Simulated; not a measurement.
`[F][Sn]([F])([F])[GeH3]` + `ClC[SiH2]Br` → `[F][Sn]([F])([F])[Br]` + `ClC[SiH2][GeH3]`  (redistribution)

Computed with an electronic-structure code on PBE0-D4/def2-TZVP structures; ΔE is electronic, products minus reactants. CCSD(T)/CBS adds triple-zeta CCSD(T) − MP2 to the extrapolated MP2 energy (def2 sets, frozen cores). DFT in def2-TZVPP. B3LYP here is the variant with VWN-RPA as its local correlation; programs differ in this. Elements past krypton have def2 core potentials. For Br, Ge, Sn outer-core shells are correlated without core-valence functions, which leaves a few kJ/mol of doubt a bond. Scalar relativity is left out up to krypton. Each species was taken in one conformer, which may not be the lowest.

```json
{"level": "PBE0-D4", "ΔE (kJ/mol)": "59.4", "difference from CCSD(T)/CBS": "-0.6"}
{"level": "B3LYP-D4", "ΔE (kJ/mol)": "64.0", "difference from CCSD(T)/CBS": "4.0"}
{"level": "PBE", "ΔE (kJ/mol)": "60.7", "difference from CCSD(T)/CBS": "0.7"}
{"level": "PBE0", "ΔE (kJ/mol)": "60.7", "difference from CCSD(T)/CBS": "0.7"}
{"level": "B3LYP", "ΔE (kJ/mol)": "66.2", "difference from CCSD(T)/CBS": "6.2"}
{"level": "HF/def2-TZVPP", "ΔE (kJ/mol)": "60.0", "difference from CCSD(T)/CBS": "0.0"}
{"level": "MP2/def2-TZVPP", "ΔE (kJ/mol)": "64.9", "difference from CCSD(T)/CBS": "4.9"}
{"level": "SCS-MP2/def2-TZVPP", "ΔE (kJ/mol)": "62.9", "difference from CCSD(T)/CBS": "2.9"}
{"level": "CCSD/def2-TZVPP", "ΔE (kJ/mol)": "59.0", "difference from CCSD(T)/CBS": "-1.0"}
{"level": "CCSD(T)/def2-TZVPP", "ΔE (kJ/mol)": "57.0", "difference from CCSD(T)/CBS": "-3.0"}
{"level": "CCSD(T)/CBS", "ΔE (kJ/mol)": "60.0", "difference from CCSD(T)/CBS": "0"}
```

Largest T1 diagnostic among the species: 0.014.

CCSD(T)/CBS has its own doubt, a few kJ/mol and more with outer-core shells, so smaller differences from it don't rank the levels.

Wall times of runs on species here (5 to 11 atoms): PBE0-D4/def2-TZVPP single point (4 runs), 2.8 to 4.4 s each; B3LYP-D4/def2-TZVPP single point (4 runs), 3.2 to 6.5 s each; PBE0-D4/def2-TZVP relaxation (4 runs), 14 to 28 s each; PBE0-D4/def2-TZVP vibrational analysis (2 runs), 88 to 89 s each; CCSD(T)/def2-TZVPP single point (4 runs), 89 s to 3.8 min each. They ran on 4 threads of Arm Neoverse V1 (where recorded). Some hosts were shared with other jobs. The program was a development build.
